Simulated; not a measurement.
Results of a calculation; reference values are marked as such.
Excited configurations of the californium ion Cf+: one electron is placed in a higher orbital outside [Rn] 5f10. The ground configuration is [Rn] 5f10 7s1. Code: a radial shooting solver on a logarithmic mesh with Libxc functionals. Model: scalar-relativistic Kohn-Sham, LDA (Slater exchange, Perdew-Wang correlation), spin-polarised, spherical densities, finite nucleus; open shells are filled with parallel spins first (spin-orbit coupling, left out, can overturn this in heavy ions); Fermi nuclear charge, rms radius 5.84 fm (estimated from 0.836 A^(1/3) + 0.57 fm). Excitation = E - E(ground); binding = E(ion) - E, where the ion is the core of charge +2; n* = 2/sqrt(2 binding) in atomic units, and the quantum defect is n - n*.

| outer orbital | excitation (eV) | binding (eV) | n* | quantum defect | eigenvalue (eV) | <r> (bohr) |
|---|---|---|---|---|---|---|
| 6d | 2.925 | 9.915 | 2.343 | 3.657 | -6.468 | 3.040 |
| 6f | 9.274 | 3.566 | 3.907 | 2.093 | -2.581 | 8.565 |
| 7p | 4.515 | 8.325 | 2.557 | 4.443 | -6.394 | 4.766 |
| 7d | 8.152 | 4.688 | 3.407 | 3.593 | -3.584 | 7.697 |
| 7f | 10.461 | 2.378 | 4.784 | 2.216 | -1.833 | 14.80 |

The Delta-SCF ionisation energy is 12.840 eV (NIST Atomic Spectra Database: 12.0 eV, semi-empirical). Self-interaction in the functional shifts the binding energies and quantum defects, so they are the method's values and not measured ones. Open shells are spherical and high-spin; term and fine-structure splittings are not resolved. Spin-orbit splitting is averaged out at the scalar-relativistic level.

Timing: 7 timed runs behind this took 0.34 to 0.37 s of wall time each (median 0.36 s), on one thread (processor not recorded).
